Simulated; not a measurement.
The numbers below are computed, except where a source is named.
The promethium ion Pm14+, configuration [Kr] 4d10 5s1 (the NIST ground configuration).

Level of theory: non-relativistic Kohn-Sham, PBE, spin-polarised, spherical densities, point nucleus; open shells are filled with parallel spins first (spin-orbit coupling, left out, can overturn this in heavy ions); relativity is left out, which matters for an element this heavy (a radial shooting solver on a logarithmic mesh with Libxc functionals).

Energy parts (eV):
part                      energy
total                 -261229.79
kinetic                261161.45
electron-nucleus      -605572.19
Hartree                 88900.61
exchange-correlation    -5719.67

Orbitals (lengths in bohr, moments of r in powers of bohr; <r^-3> diverges for s and p1/2):
| orbital | occ. | eigenvalue (eV) | <r^-3> | <r^4> | <r> | <1/r> |
|---|---|---|---|---|---|---|
| 1s up | 1 | -42857.41 | - | 1.729e-06 | 0.02488 | 60.46 |
| 1s down | 1 | -42857.26 | - | 1.729e-06 | 0.02488 | 60.46 |
| 2s up | 1 | -6986.785 | - | 0.0002958 | 0.1062 | 14.01 |
| 2s down | 1 | -6986.689 | - | 0.0002958 | 0.1062 | 14.01 |
| 2p up | 3 | -6642.853 | 7674 | 0.0001896 | 0.09019 | 14.03 |
| 2p down | 3 | -6642.753 | 7674 | 0.0001896 | 0.09019 | 14.03 |
| 3s up | 1 | -1746.457 | - | 0.01124 | 0.2757 | 5.248 |
| 3s down | 1 | -1746.324 | - | 0.01124 | 0.2757 | 5.248 |
| 3p up | 3 | -1595.755 | 1536 | 0.01039 | 0.2655 | 5.184 |
| 3p down | 3 | -1595.621 | 1536 | 0.01038 | 0.2655 | 5.184 |
| 3d up | 5 | -1314.976 | 259.2 | 0.007684 | 0.2368 | 5.072 |
| 3d down | 5 | -1314.855 | 259.2 | 0.007682 | 0.2368 | 5.072 |
| 4s up | 1 | -558.9293 | - | 0.2480 | 0.6093 | 2.291 |
| 4s down | 1 | -558.5545 | - | 0.2471 | 0.6089 | 2.292 |
| 4p up | 3 | -500.1905 | 360.0 | 0.2765 | 0.6209 | 2.210 |
| 4p down | 3 | -499.7832 | 360.5 | 0.2752 | 0.6203 | 2.211 |
| 4d up | 5 | -395.7210 | 53.36 | 0.3487 | 0.6447 | 2.041 |
| 4d down | 5 | -395.2362 | 53.50 | 0.3458 | 0.6437 | 2.044 |
| 5s up | 1 | -253.0895 | - | 3.539 | 1.206 | 1.125 |
| 5s down | 0 | -251.0749 | - | 3.497 | 1.203 | 1.128 |

The highest occupied level is 5s up at -253.09 eV. Virial ratio -V/T = 2.00026. Spin moment in Bohr magnetons: 1. The electron density at the nucleus is 1.613e+05 e/bohr^3. The spin density at the nucleus is 113.4 e/bohr^3 (1s 0.3, 2s 0.1, 3s 0.0, 4s -0.3, 5s 113.2).

The run behind this took 0.3 s (wall time) on one thread (processor not recorded).
